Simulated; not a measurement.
In XLVII, configuration [He] 2s0.75 3d0.25 (fractional occupations, a model configuration). Calculated with a radial shooting solver on a logarithmic mesh with Libxc functionals: scalar-relativistic Kohn-Sham, exchange-only LDA, spin-polarised, spherical densities, finite nucleus; open shells are filled with parallel spins first (spin-orbit coupling, left out, can overturn this in heavy ions); Fermi nuclear charge, rms radius 4.6156 fm.

Local quantities along the radius. ELF = 1/(1 + alpha^2) is the electron localisation function; alpha = (tau - tau_W)/tau_unif compares the Pauli kinetic energy density with that of the uniform gas (summed over spins). tau is taken from the large components.

r (bohr)	ELF	alpha
0.001133	1.000	0.00002659
0.001395	1.000	0.00003129
0.001717	1.000	0.00003772
0.002131	1.000	0.00004718
0.002624	1.000	0.00006040
0.00323	1.000	0.00008002
0.003977	1.000	0.0001101
0.004897	1.000	0.0001579
0.006029	1.000	0.0002371
0.007483	1.000	0.0003814
0.009213	1.000	0.0006390
0.01134	1.000	0.001142
0.01397	1.000	0.002199
0.0172	1.000	0.004622
0.02117	1.000	0.01078
0.02607	0.999	0.02847
0.03235	0.992	0.09098
0.03983	0.905	0.3231
0.04904	0.408	1.204
0.06038	0.094	3.101
0.07434	0.127	2.621
0.09153	0.525	0.9508
0.1136	0.746	0.5834
0.1399	0.525	0.9519
0.1722	0.172	2.193
0.212	0.040	4.877
0.261	0.014	8.453
0.3214	0.006	12.80
0.3989	0.002	23.52
0.4911	0.000	60.52
0.6046	0.000	244.2
0.7444	0.000	1702

On this mesh the ELF has minima near r = 0.067 bohr, which separate the shells, and maxima near 0.11 (0.75).

Time and hardware: the calculation behind this needed 0.06 s of wall time on one thread (processor not recorded).
